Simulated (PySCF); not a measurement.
Spinor energies of Ra(70+) (radium, charge +70)

Start: [Ar]. Calculated with PySCF 2.14 in an even-tempered Gaussian basis (17 s from 8.9 bohr⁻², ratio 2.6; 15 p from 12 bohr⁻², ratio 2.6; 5 d from 12 bohr⁻², ratio 2.8; 3 f from 180 bohr⁻², ratio 2.8): generalised Hartree-Fock with the X2C-1e Hamiltonian and a Gaussian nucleus; spin-orbit coupling (SO) screened by Boettger's factors.

| spinor shell | electrons | ε, screened SO (eV) | weight of nominal j (screened SO) | rms radius, screened SO (bohr) |
| --- | --- | --- | --- | --- |
| 1s1/2 | 2 | -110371.0 | 1.000 | 0.0163 |
| 2s1/2 | 2 | -25065.1 | 1.000 | 0.0655 |
| 2p1/2 | 2 | -24371.0 | 1.000 | 0.0549 |
| 2p3/2 | 4 | -21242.4 | 1.000 | 0.0637 |
| 3s1/2 | 2 | -9846.9 | 1.000 | 0.159 |
| 3p1/2 | 2 | -9562.3 | 1.000 | 0.150 |
| 3p3/2 | 4 | -8737.2 | 1.000 | 0.165 |

| quantity | screened SO |
| --- | --- |
| E (hartree) | -19241.09161 |
| M_J | 0 |
| ⟨J²⟩ | 0.000 |
| ⟨L²⟩ | 0.125 |
| ⟨S²⟩ | 0.125 |

Breit and QED terms are absent; they matter most for the inner s and p1/2 levels.

Densities and radii are taken from the X2C orbitals without a picture-change correction, which distorts them close to the nucleus.
